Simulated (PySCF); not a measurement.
Highest occupied level (eV) of eight silicon and germanium compounds: PBE beside CAM-B3LYP, computed with PySCF for isolated molecules in the bases named; differences from unrounded values. The eight are the first of their class met in an unordered collection, after screening for sound electronic states; none was chosen by its value. Each molecule has one DFT geometry for both levels.

| molecule | basis | CAM-B3LYP | PBE | difference |
|---|---|---|---|---|
| GeFCl₂Br, SMILES [F][Ge]([Cl])([Cl])[Br] | def2-TZVP | -10.70 | -7.99 | 2.71 |
| C₂H₆ClNSi₂, SMILES N[SiH2]C#C[SiH2]Cl | def2-TZVP | -9.25 | -6.44 | 2.81 |
| Si(SH)4 (H4S4Si), SMILES S[Si](S)(S)S | def2-TZVP | -8.92 | -6.40 | 2.52 |
| Si(Cl)(Br)(Me)(NH2) (CH5BrClNSi), SMILES C[Si](N)(Cl)Br | def2-TZVP | -9.26 | -6.48 | 2.78 |
| H₁₀N₂Si₃, SMILES N[SiH2]N[SiH2][SiH3] | def2-TZVP | -8.49 | -5.92 | 2.57 |
| C₂H₁₁NSi₂, SMILES C[SiH2]N[SiH2]C | def2-TZVP | -8.57 | -5.88 | 2.69 |
| Si(CF3)(H)2(OH) (CH₃F₃OSi), SMILES O[SiH2]C(F)(F)F | def2-TZVP | -10.60 | -7.48 | 3.11 |
| C3H8N2Si, SMILES N[C@@H]1CN=C1[SiH3] | def2-TZVP | -8.23 | -5.43 | 2.80 |

PBE lies below CAM-B3LYP in 0 and above it in 8 of the eight; the mean signed difference is 2.75 and the largest 3.11 eV.
